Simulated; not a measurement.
Reactions of `[CH3][AlH][SiH2][SeH]`.

Computed with an electronic-structure code on PBE0-D4/def2-TZVP structures; ΔE is electronic, products minus reactants. CCSD(T)/CBS adds triple-zeta CCSD(T) − MP2 to the extrapolated MP2 energy (def2 sets, frozen cores). This one scheme is used for every species. Functionals use def2-TZVPP. Elements past krypton have def2 core potentials. For Br, Ge, I, Se outer-core shells are correlated without core-valence functions, which leaves a few kJ/mol of doubt a bond. Scalar relativity is left out up to krypton. Each species was taken in one conformer, which may not be the lowest. Close contacts that the SMILES don't draw, and that count in the energies: Br···Al 2.67 Å in `[CH3][AlH][SiH2]Br`.

| reaction | r2SCAN-D4 (kcal/mol) | B2PLYP (kcal/mol) | PBE-D4 (kcal/mol) | CCSD(T)/CBS(def2) (kcal/mol) |
| --- | --- | --- | --- | --- |
| `[CH3][AlH][SiH2][SeH]` + propene → `C=[C](C)[AlH][CH3]` + `[SiH3][SeH]` | 1.9 | 0.8 | 3.9 | 1.4 |
| `[CH3][AlH][SiH2][SeH]` + `O[SiH2][SiH3]` → `[CH3][AlH][O][SiH2][SiH3]` + `[SiH3][SeH]` | -38.3 | -40.0 | -33.3 | -38.8 |
| `[CH3][AlH][SiH2][SeH]` + HI → `[CH3][AlH][I]` + `[SiH3][SeH]` | -37.1 | -38.1 | -33.4 | -37.9 |
| `[CH3][AlH][SiH2][SeH]` + H₂O → `[CH3][AlH][OH]` + `[SiH3][SeH]` | -32.8 | -35.1 | -28.2 | -32.1 |
| `[CH3][AlH][SiH2][SeH]` + HBr → `[CH3][AlH][SiH2]Br` + H₂Se | -9.6 | -8.1 | -9.1 | -8.3 |
| `[CH3][AlH][SiH2][SeH]` + H–F → `F[SiH2][SeH]` + `[CH3][AlH2]` | -30.1 | -32.3 | -25.0 | -29.3 |
| `[CH3][AlH][SiH2][SeH]` + `[AlH2][CH2]Cl` → `Cl[CH2][AlH][SeH]` + `[CH3][AlH][SiH3]` | -18.2 | -17.4 | -17.5 | -17.5 |
| `[CH3][AlH][SiH2][SeH]` + `N[SiH2][SiH3]` → `N[SiH]([SiH3])[SeH]` + `[CH3][AlH][SiH3]` | -2.3 | -1.8 | -2.5 | -2.0 |
| `[CH3][AlH][SiH2][SeH]` + H₂S → `S[SiH2][SeH]` + `[CH3][AlH2]` | -11.5 | -12.1 | -9.5 | -11.6 |
| `[CH3][AlH][SiH2][SeH]` + `[SH][GeH3]` → `[CH3][AlH][S][GeH3]` + `[SiH3][SeH]` | -29.3 | -29.4 | -26.1 | -29.7 |

Largest T1 diagnostic: 0.012, for `O[SiH2][SiH3]`.

Wall-clock times of runs on species here (2 to 14 atoms): PBE-D4/def2-TZVPP single point (25 runs), 0.2 to 6 s each; r2SCAN-D4/def2-TZVPP single point (25 runs), 0.45 to 12 s each; PBE0-D4/def2-TZVP relaxation (25 runs), 0.6 s to 3.3 min each; PBE0-D4/def2-TZVP vibrational analysis (20 runs), 0.8 s to 3.9 min each. They ran on 2 to 4 threads of various AMD EPYC, Arm Neoverse and Intel Xeon processors (where recorded). Some hosts were shared with other jobs. The program was a development build.
